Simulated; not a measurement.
Reaction (ligand exchange at the Si–F bond): `CO[SiH](F)SC` + HCl → `CO[SiH](Cl)SC` + H–F

Gas-phase electronic energies from the program, PBE0-D4/def2-TZVP geometries. CBS: MP2 limit from def2 TZ/QZ plus the TZ coupled-cluster correction, frozen cores. This one scheme is used for every species. Functionals use def2-TZVPP. Each species was taken in one conformer, which may not be the lowest.

`CO[SiH](F)SC`:

Cartesian coordinates in Å:
```
C 0.323 -1.823 -1.752
O 0.774 -1.665 -0.421
Si 0.282 -0.567 0.658
F -1.255 -0.773 1.050
S 0.486 1.368 -0.165
C -0.441 2.311 1.084
H 1.065 -2.414 -2.291
H -0.633 -2.353 -1.771
H 0.204 -0.859 -2.254
H 1.055 -0.786 1.894
H -0.405 3.355 0.773
H -1.478 1.983 1.127
H 0.021 2.223 2.067
```

HCl:

Z-matrix (Å, degrees):
```
Cl
H 1 1.279
```

`CO[SiH](Cl)SC`:

```xyz
13

C     1.811   -1.737    1.203
O     1.478   -0.659    0.353
Si   -0.015   -0.061    0.140
Cl   -1.311   -1.554   -0.453
S     0.179    1.433   -1.325
C    -1.562    1.955   -1.378
H     2.894   -1.864    1.172
H     1.335   -2.662    0.866
H     1.509   -1.538    2.236
H    -0.607    0.454    1.397
H    -2.193    1.161   -1.774
H    -1.916    2.259   -0.392
H    -1.604    2.814   -2.046
```

H–F:

Z-matrix (Å, degrees):
```
F
H 1 0.920
```

CCSD(T)/CBS gives +44.4 kJ/mol.

Question: Another level gave +39.4 kJ/mol. Which?
A. PBE-D4/def2-TZVPP
B. B2PLYP/def2-TZVPP
C. PBE0/def2-TZVPP
D. ωB97M-V/def2-TZVPP

Answer: A. PBE-D4 39.4, ωB97M-V 47.6, B2PLYP 52.5, PBE0 43.4 kJ/mol.

Largest T1 diagnostic among the species: 0.011.

In def2-TZVPP, CCSD(T) changes the Hartree–Fock value by −13.4 kJ/mol (the triples alone add −2.9 kJ/mol) and MP2 changes it by −20.8 kJ/mol. The D4 term adds −7.4 kJ/mol with B3LYP and −4.1 kJ/mol with PBE0; it sums over pairs of atoms, weighted by their polarisabilities, and B3LYP, whose exchange is more repulsive, gets the larger term.

B3LYP here is the variant with VWN-RPA as its local correlation; programs differ in this.

CCSD(T)/CBS has its own doubt, a few kJ/mol and more with outer-core shells, so smaller differences from it don't rank the levels.

Wall times of runs on species here (2 to 13 atoms): B97M-V/def2-TZVPP single point (2 runs), 0.45 to 0.7 s each on 2 threads; PBE-D4/def2-TZVPP single point (4 runs), 0.2 to 3.8 s each on 2 threads, plus one NVIDIA H100 GPU for 2 of the runs; CCSD(T)/def2-TZVPP single point (4 runs), 0.25 to 13 s each on 2 threads, plus one NVIDIA H100 GPU for 2 of the runs; PBE0-D4/def2-TZVP relaxation (4 runs), 0.65 to 32 s each on 2 threads, plus one NVIDIA H100 GPU for 2 of the runs. The processor was AMD EPYC 7R13 (where recorded). Some hosts and some GPUs were shared, and the program was a development build.
